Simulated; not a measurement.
Consider the redistribution: `C[O][Zn][CH3]` + `F[Si](F)(F)F` → `[CH3][Zn][F]` + `CO[Si](F)(F)F`.

Computed with an electronic-structure code on PBE0-D4/def2-TZVP structures; ΔE is electronic, products minus reactants. CCSD(T)/CBS is the MP2 limit (def2-TZVPP, def2-QZVPP) plus CCSD(T) − MP2 in def2-TZVPP, frozen cores. DFT in def2-TZVPP. HSE06 is defined as in plane-wave codes. Scalar relativity is left out up to krypton. One conformer a species, not always the lowest.

Is it downhill or uphill in electronic energy at CCSD(T)/CBS, and by how much? (Estimate.)

The calculation gave: Downhill: ΔE = -18.8 kJ/mol.

What do these levels give: LDA (SPW92), BLYP-D4, r2SCAN-D4, B97M-V, HSE06-D4, ωB97X-V, r2SCAN, PBE0, CCSD/def2-SVP, CCSD(T)/def2-SVP, HF/def2-TZVPP, MP2/def2-QZVPP? (Best estimate.)

The calculation gave: LDA (SPW92) -15.6, BLYP-D4 -22.9, r2SCAN-D4 -18.3, B97M-V -18.4, HSE06-D4 -20.8, ωB97X-V -23.6, r2SCAN -17.8, PBE0 -19.4, CCSD/def2-SVP -19.8, CCSD(T)/def2-SVP -17.8, HF/def2-TZVPP -26.3, MP2/def2-QZVPP -14.8 kJ/mol.

Largest T1 diagnostic among the species: 0.016.

From BLYP to BHLYP (50 % exact exchange), in def2-TZVPP and without D4, ΔE moves by −4.2 kJ/mol. Leaving LDA and LC-ωPBE aside and taking each functional with its dispersion term where it has one, the values, not all of them listed here, spread over 8.0 kJ/mol, from BHLYP-D4 to PBE-QIDH. In def2-TZVPP, CCSD(T) changes the Hartree–Fock value by +11.4 kJ/mol (the triples alone add +1.8 kJ/mol) and MP2 by +13.9 kJ/mol.

Wall-clock times of runs on species here (5 to 10 atoms): BLYP-D4/def2-TZVPP single point (4 runs), 0.65 to 8.5 s each on 2 to 4 threads; CCSD(T)/def2-TZVPP single point (2 runs), 28 s to 1.9 min each on 4 threads. They ran on various AMD EPYC, Arm Neoverse and Intel Xeon processors. The hosts were shared, so the times are rough. The program was a development build.
